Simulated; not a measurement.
CH3, charge +1, singlet, geometry from GFN2-xTB (a state made from the parent by changing its charge); the program with WB97M-V/6-311G**.

Input for the program:
Input:
```yaml
crystal:
  periodic: [false, false, false]
  atoms:
    - {symbol: C, position_ang: [0.00000000, 0.00000000, 0.00000000]}
    - {symbol: H, position_ang: [1.08014530, -0.22160089, 0.00160170]}
    - {symbol: H, position_ang: [-0.73197963, -0.82463006, -0.00380554]}
    - {symbol: H, position_ang: [-0.34816567, 1.04623095, 0.00220384]}
basis:
  gaussian:
    orbitals: 6-311G__.json
hamiltonian:
  xc: {name: wB97M-V}
total_charge: 1
```
The basis file holds 6-311G** in the JSON format of the Basis Set Exchange.

What the program printed (banner, timings and long lists left out):

```
Functional definition: wB97M-V
278 factors; their error is unknown
93 factors; integrals over basis functions are off by at most 2.0e-5 eV
mean field evaluation 1: about -1072.5721 eV, gradient 2.2e1 eV
mean field evaluation 2: about -1073.4659 eV, gradient 1.0e1 eV
mean field evaluation 4: about -1073.6946 eV, gradient 3.1e-2 eV
mean field evaluation 8: about -1073.6914 eV, gradient 6.5e-4 eV
mean field -1073.69141465 eV, -39.4574317141 hartree, gradient 5.4e-6 eV, S^2 0.000000; 0 other end points of the search recorded, 0 dependent functions left out
reference -1073.69143598 eV, -39.4574324979 hartree; 4, 4 occupied and 32, 32 virtual orbitals, 278 factors
Total energy: -1073.69143598 eV, -39.4574324979 hartree
```
